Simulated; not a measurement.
Reaction (formal exchange of groups at a C–Si bond): `C[Si](F)(F)CO` + `Cl[SiH]1CS1` → `OC[Si]1(Cl)CS1` + `C[SiH](F)F`

Program: an electronic-structure code. Geometries: PBE0-D4/def2-TZVP. ΔE: electronic, gas phase. CBS: MP2 limit from def2 TZ/QZ plus the TZ coupled-cluster correction, frozen cores. Functionals use def2-TZVPP. Each species was taken in one conformer, which may not be the lowest.

```csv
level,ΔE (kcal/mol)
PBE0,-1.8
HF/def2-TZVPP,-0.6
MP2/def2-TZVPP,-3.0
HF/def2-QZVPP,-0.6
MP2/def2-QZVPP,-3.0
SCS-MP2/def2-QZVPP,-2.4
HF/CBS(def2),-0.6
CCSD/CBS(def2),-1.5
```

**Question.** What does CCSD(T)/CBS give? (An estimate is asked.)

**Answer.** Computed: -2.0 kcal/mol. The listed levels differ from it by 0.2, 1.4, -1.0, 1.4, -1.0, -0.4, 1.4, 0.5 kcal/mol.

Largest T1 diagnostic among the species: 0.011.

The D4 term adds −0.7 kcal/mol with B3LYP and −0.4 kcal/mol with PBE0; it sums over pairs of atoms, weighted by their polarisabilities, and B3LYP, whose exchange is more repulsive, gets the larger term. In def2-TZVPP, CCSD(T) changes the Hartree–Fock value by −1.5 kcal/mol (the triples alone add −0.5 kcal/mol) and MP2 changes it by −2.5 kcal/mol.

B3LYP here is the variant with VWN-RPA as its local correlation; programs differ in this.

CCSD(T)/CBS has its own doubt, a few kJ/mol and more with outer-core shells, so smaller differences from it don't rank the levels.

Wall-clock times of runs on species here (7 to 12 atoms): PBE0-D4/def2-TZVPP single point (4 runs), 3.8 to 31 s each on 2 to 4 threads; CCSD(T)/def2-TZVPP single point (4 runs), 13 s to 11 min each on 2 to 4 threads, plus one NVIDIA H100 GPU for one of the runs. They ran on various AMD EPYC, Arm Neoverse and Intel Xeon processors. The hosts and some GPUs were shared with other jobs. The program was a development build.
